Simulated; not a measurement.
Reactions of C₃H₁₁BSi, SMILES `BC[SiH2]CC`.

Computed with an electronic-structure code on PBE0-D4/def2-TZVP structures; ΔE is electronic, products minus reactants. CCSD(T)/CBS adds triple-zeta CCSD(T) − MP2 to the extrapolated MP2 energy (def2 sets, frozen cores). This one scheme is used for every species. DFT in def2-TZVPP. def2 core potentials past Kr. For As, Sb outer-core shells are correlated without core-valence functions, which leaves a few kJ/mol of doubt a bond. Scalar relativity is left out up to krypton. Each species was taken in one conformer, which may not be the lowest.

```json
{"reaction": "`BC[SiH2]CC` + CH₃SH → `CC[SiH2]SC` + `BC`", "r2SCAN-D4 (kJ/mol)": "-46", "MP2/CBS(def2) (kJ/mol)": "-49", "ωB97X-V (kJ/mol)": "-45", "PBE-D4 (kJ/mol)": "-45"}
{"reaction": "`BC[SiH2]CC` + `Cl[SiH2][SbH2]` → `BC[SiH2]Cl` + `CC[SiH2][SbH2]`", "r2SCAN-D4 (kJ/mol)": "-4", "MP2/CBS(def2) (kJ/mol)": "-7", "ωB97X-V (kJ/mol)": "-5", "PBE-D4 (kJ/mol)": "-2"}
{"reaction": "`BC[SiH2]CC` → `B[Si](C)(C)C`", "r2SCAN-D4 (kJ/mol)": "-3", "MP2/CBS(def2) (kJ/mol)": "2", "ωB97X-V (kJ/mol)": "0", "PBE-D4 (kJ/mol)": "-2"}
{"reaction": "`BC[SiH2]CC` + `OC[AsH2]` → `B[AsH]CO` + `CC[SiH2]C`", "r2SCAN-D4 (kJ/mol)": "-3", "MP2/CBS(def2) (kJ/mol)": "-7", "ωB97X-V (kJ/mol)": "-3", "PBE-D4 (kJ/mol)": "-2"}
{"reaction": "`BC[SiH2]CC` + `CF` → `CCCF` + `BC[SiH3]`", "r2SCAN-D4 (kJ/mol)": "17", "MP2/CBS(def2) (kJ/mol)": "22", "ωB97X-V (kJ/mol)": "14", "PBE-D4 (kJ/mol)": "19"}
{"reaction": "`BC[SiH2]CC` + `CSSS` → `BC[SiH2]S` + `CCSSC`", "r2SCAN-D4 (kJ/mol)": "-47", "MP2/CBS(def2) (kJ/mol)": "-57", "ωB97X-V (kJ/mol)": "-55", "PBE-D4 (kJ/mol)": "-41"}
{"reaction": "`BC[SiH2]CC` + PH₃ → `CC[SiH2]P` + `BC`", "r2SCAN-D4 (kJ/mol)": "-7", "MP2/CBS(def2) (kJ/mol)": "-4", "ωB97X-V (kJ/mol)": "-5", "PBE-D4 (kJ/mol)": "-10"}
{"reaction": "`BC[SiH2]CC` + H₂ → `CC[SiH3]` + `BC`", "r2SCAN-D4 (kJ/mol)": "0", "MP2/CBS(def2) (kJ/mol)": "6", "ωB97X-V (kJ/mol)": "-7", "PBE-D4 (kJ/mol)": "2"}
{"reaction": "`BC[SiH2]CC` + `OBOBF` → `BC[SiH2]BO` + `CCOBF`", "r2SCAN-D4 (kJ/mol)": "205", "MP2/CBS(def2) (kJ/mol)": "222", "ωB97X-V (kJ/mol)": "202", "PBE-D4 (kJ/mol)": "188"}
{"reaction": "`BC[SiH2]CC` + `F[SiH2]Cl` → `CC[SiH2][SiH2]F` + `BCCl`", "r2SCAN-D4 (kJ/mol)": "201", "MP2/CBS(def2) (kJ/mol)": "217", "ωB97X-V (kJ/mol)": "194", "PBE-D4 (kJ/mol)": "183"}
```

**Question.** Give the CCSD(T)/CBS values in the same order. (An estimate is asked.)

**Answer.** Computed: -45, -6, -1, -6, 18, -54, -4, -1, 209, 202 kJ/mol.

Largest T1 diagnostic: 0.014, for `BC[SiH2]BO`.

Wall-clock times of runs on species here (2 to 16 atoms): PBE-D4/def2-TZVPP single point (27 runs), 0.1 to 4.3 s each on 2 to 4 threads, plus one NVIDIA H100 GPU for one of the runs; r2SCAN-D4/def2-TZVPP single point (27 runs), 0.2 to 7.5 s each on 2 to 4 threads, plus one NVIDIA H100 GPU for one of the runs; PBE0-D4/def2-TZVP relaxation (27 runs), 0.15 s to 1.9 min each on 2 to 4 threads, plus one NVIDIA H100 GPU for one of the runs; PBE0-D4/def2-TZVP vibrational analysis (22 runs), 0.15 s to 4.7 min each on 2 to 4 threads. They ran on various AMD EPYC, Arm Neoverse and Intel Xeon processors (where recorded). Some hosts and some GPUs were shared, and the program was a development build.
